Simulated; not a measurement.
`[CH3][Sn]([F])([F])[SH]` → F₂ + `[CH3][Sn][SH]` at 500 K and 1 bar (stannylene formation by 1,1-elimination).

Isolated molecules relaxed with PBE0-D4/def2-TZVP; ΔE leaves out vibrations. CCSD(T)/CBS adds triple-zeta CCSD(T) − MP2 to the extrapolated MP2 energy (def2 sets, frozen cores). This one scheme is used for every species. def2 core potentials past Kr. For Sn outer-core shells are correlated without core-valence functions, which leaves a few kJ/mol of doubt a bond. One conformer a species, not always the lowest.

```json
{"species": "`[CH3][Sn]([F])([F])[SH]`", "CCSD(T)/CBS energy (Eh)": "-851.95646", "H − E (kJ/mol)": "181.6", "S (J/(mol·K))": "474.2"}
{"species": "F₂", "CCSD(T)/CBS energy (Eh)": "-199.39789", "H − E (kJ/mol)": "21.7", "S (J/(mol·K))": "218.2"}
{"species": "`[CH3][Sn][SH]`", "CCSD(T)/CBS energy (Eh)": "-652.29098", "H − E (kJ/mol)": "151.8", "S (J/(mol·K))": "373.9"}
```

H − E and S are ideal-gas, rigid-rotor, harmonic terms from PBE0-D4/def2-TZVP, for one conformer and one mirror image of each species. 1 Eh = 2625.50 kJ/mol, R = 8.31446 J/(mol·K).

Task: By hand: ΔE, ΔH, ΔS and ΔG.

Result: ΔE = (-199.39789) + (-652.29098) − (-851.95646) = 0.26759 Eh = 702.6 kJ/mol. Δ(H − E) = 21.7 + 151.8 − 181.6 = -8.1, so ΔH = 694.5 kJ/mol. ΔS = 218.2 + 373.9 − 474.2 = 117.9 J/(mol·K). ΔG = 694.5 − 500 × (117.9)/1000 = 635.5 kJ/mol.

Task: By hand: the equilibrium constant, and the temperature at which ΔG would vanish if ΔH and ΔS stayed fixed.

Result: log₁₀ K = −ΔG/(RT ln 10) = -66.4. ΔG = 0 at ΔH/ΔS = 5891 K, far beyond where these terms or the molecules hold.

The number of gas molecules changes by +1, which sets the sign of ΔS. A doubt of 5 kJ/mol in ΔE shifts log₁₀ K by 0.5 here. Other conformers and mirror images would add mixing entropy, several J/(mol·K) or more a flexible species. Modes under 60 cm⁻¹, often nearly free rotors, make the harmonic entropy too high. These are equilibria of isolated gas molecules and say nothing of rates. Largest T1 diagnostic: 0.015 (customary marks: 0.02 for closed shells, 0.045 for open ones).

Wall-clock times of runs on species here (2 to 9 atoms): PBE0-D4/def2-TZVP relaxation (3 runs), 1.4 s to 3.1 min each; PBE0-D4/def2-TZVP vibrational analysis (3 runs), 1.4 s to 2.4 min each. They ran on 2 to 4 threads (processor not recorded). The program was a development build.
